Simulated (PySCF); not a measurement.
CI3, SMILES I[C+](I)I, charge +1.

Coordinates come from a PBE0-D3(BJ)/def2-SVP optimisation. The def2 effective core potentials stand for the cores of I; spin–orbit coupling is left out.

Two levels are set side by side: TDA-PBE/def2-SVPD (PySCF) and TDA-CAM-B3LYP/def2-SVPD (PySCF). Vertical, same geometry. The lowest singlet is HOMO→LUMO 100 % with PBE and HOMO→LUMO 100 % with the other functional; states are paired by order. Differences are taken from unrounded values.

```json
[
 {"quantity": "lowest singlet excitation (eV)", "TDA-CAM-B3LYP": "2.10", "TDA-PBE": "1.70", "TDA-PBE minus TDA-CAM-B3LYP": "-0.40"},
 {"quantity": "lowest triplet excitation (TDA) (eV)", "TDA-CAM-B3LYP": "1.89", "TDA-PBE": "1.47", "TDA-PBE minus TDA-CAM-B3LYP": "-0.42"},
 {"quantity": "first bright state (f over 0.05) (eV)", "TDA-CAM-B3LYP": "3.63", "TDA-PBE": "3.46", "TDA-PBE minus TDA-CAM-B3LYP": "-0.17"},
 {"quantity": "its oscillator strength", "TDA-CAM-B3LYP": "0.19", "TDA-PBE": "0.13", "TDA-PBE minus TDA-CAM-B3LYP": "-0.07"}
]
```

A lower first singlet is the usual sign of a functional without exact exchange. Differences between two approximate levels are no errors against the true value.

Rough cost on one machine, each run with all the roots and properties that it gave: TDA-CAM-B3LYP against TDA-PBE about 3 times.
